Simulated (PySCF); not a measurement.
Constitutional and geometric isomers with formula C2H6BN. Isolated molecules, 0 K electronic values unless said otherwise. One relaxed conformer stands for each flexible species; it need not be the lowest. Strings in code marks are SMILES. Quantity: electronic energy of isomers of C2H6BN relative to `C=CBN` (C–C–B–N torsion -180°, C–B–N–H torsion -180°). Level 1: PBE-D3(BJ)/def2-TZVP // B3LYP-D3(BJ)/def2-TZVP (PySCF). Level 2: B3LYP-D3(BJ)/def2-TZVP (PySCF). B3LYP has the VWN-RPA correlation part, as in Gaussian.

```json
[
 {"case": "`C=BNC` (C–B–N–C torsion 5°)", "level 1 (kcal/mol)": "25.0", "level 2 (kcal/mol)": "26.5"},
 {"case": "`[H]/N=C\\CB` (H–B–C–C torsion -27°, B–C–C–N torsion -123°)", "level 1 (kcal/mol)": "44.9", "level 2 (kcal/mol)": "45.9"},
 {"case": "`B/C=N/C` (H–B–C–N torsion 90°)", "level 1 (kcal/mol)": "55.7", "level 2 (kcal/mol)": "withheld"},
 {"case": "`B/C=N\\C` (H–B–C–N torsion 32°)", "level 1 (kcal/mol)": "56.1", "level 2 (kcal/mol)": "56.7"},
 {"case": "`N[C@@H]1BC1` (H–N–C–C torsion 155°)", "level 1 (kcal/mol)": "60.4", "level 2 (kcal/mol)": "65.2"},
 {"case": "`[H]/B=C(\\C)N` (C–C–N–H torsion 173°)", "level 1 (kcal/mol)": "66.7", "level 2 (kcal/mol)": "69.5"},
 {"case": "`[H]/B=C/NC` (B–C–N–C torsion 11°)", "level 1 (kcal/mol)": "73.2", "level 2 (kcal/mol)": "75.6"}
]
```

### Question
Fit level 2 = a + b·x to the 6 complete rows by least squares, with x = level 1 in kcal/mol. Give a, b and the rms residual, and predict the withheld value.

### Answer
Means of the 6 rows: x̄ = 54.383, ȳ = 56.567 kcal/mol. Σ(x − x̄)² = 1498.2 and Σ(x − x̄)(y − ȳ) = 1554.2, so b = 1.037 and a = ȳ − b·x̄ = 0.17 kcal/mol. The rms residual is 1.26 kcal/mol. At x = 55.7 the line gives 57.9 kcal/mol. The run for `B/C=N/C` (H–B–C–N torsion 90°) gave 55.9 kcal/mol, so the line is off by 2.0 kcal/mol, within twice the rms residual.

Codes: PySCF.
